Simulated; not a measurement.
Reactions of `Cl[SiH2]Br`.

Isolated molecules relaxed with PBE0-D4/def2-TZVP; ΔE leaves out vibrations. CCSD(T)/CBS is the MP2 limit (def2-TZVPP, def2-QZVPP) plus CCSD(T) − MP2 in def2-TZVPP, frozen cores. This one scheme is used for every species. DFT in def2-TZVPP. B3LYP here is the variant with VWN-RPA as its local correlation; programs differ in this. For Br, Se outer-core shells are correlated without core-valence functions, which leaves a few kJ/mol of doubt a bond. Scalar relativity is left out up to krypton. One conformer a species, not always the lowest. Close contacts that the SMILES don't draw, and that count in the energies: Cl···Al 2.50 Å in `[SiH3][CH2][AlH][SiH2]Cl`.

```json
{"reaction": "`Cl[SiH2]Br` + `NBO` → `NBO[SiH2]Cl` + HBr", "CCSD(T)/CBS(def2) (kJ/mol)": "-11"}
{"reaction": "`Cl[SiH2]Br` + `O[SiH](O)F` → `O[SiH](F)O[SiH2]Cl` + HBr", "CCSD(T)/CBS(def2) (kJ/mol)": "?"}
{"reaction": "`Cl[SiH2]Br` + H₂ → `[SiH3]Br` + HCl", "CCSD(T)/CBS(def2) (kJ/mol)": "76"}
{"reaction": "`Cl[SiH2]Br` + `B[SeH]` → `B[Se][SiH2]Cl` + HBr", "CCSD(T)/CBS(def2) (kJ/mol)": "36"}
{"reaction": "`Cl[SiH2]Br` + `FCS` → `FCS[SiH2]Cl` + HBr", "CCSD(T)/CBS(def2) (kJ/mol)": "35"}
{"reaction": "`Cl[SiH2]Br` + `N[Si](Cl)(Cl)Cl` → `Cl[SiH2]N[Si](Cl)(Cl)Cl` + HBr", "CCSD(T)/CBS(def2) (kJ/mol)": "26"}
{"reaction": "`Cl[SiH2]Br` + `OBF` → `OB(F)[SiH2]Br` + HCl", "CCSD(T)/CBS(def2) (kJ/mol)": "?"}
{"reaction": "`Cl[SiH2]Br` + `[AlH2][CH2][SiH3]` → `[SiH3][CH2][AlH][SiH2]Cl` + HBr", "CCSD(T)/CBS(def2) (kJ/mol)": "92"}
```

Problem. Fill in the missing values. (Best estimate.)

Solution. Computed: `Cl[SiH2]Br` + `O[SiH](O)F` → `O[SiH](F)O[SiH2]Cl` + HBr: -27.8 kJ/mol; `Cl[SiH2]Br` + `OBF` → `OB(F)[SiH2]Br` + HCl: +113.8 kJ/mol.

Largest T1 diagnostic: 0.013, for `OBF`.

Wall times of runs on species here (2 to 13 atoms): PBE0-D4/def2-TZVPP single point (19 runs), 0.05 to 6.5 s each on 2 to 4 threads, plus one NVIDIA H100 GPU for one of the runs; PBE0-D4/def2-TZVP vibrational analysis (15 runs), 0.15 s to 3.3 min each on 2 to 4 threads. They ran on various AMD EPYC, Arm Neoverse and Intel Xeon processors (where recorded). Some hosts and some GPUs were shared, and the program was a development build.
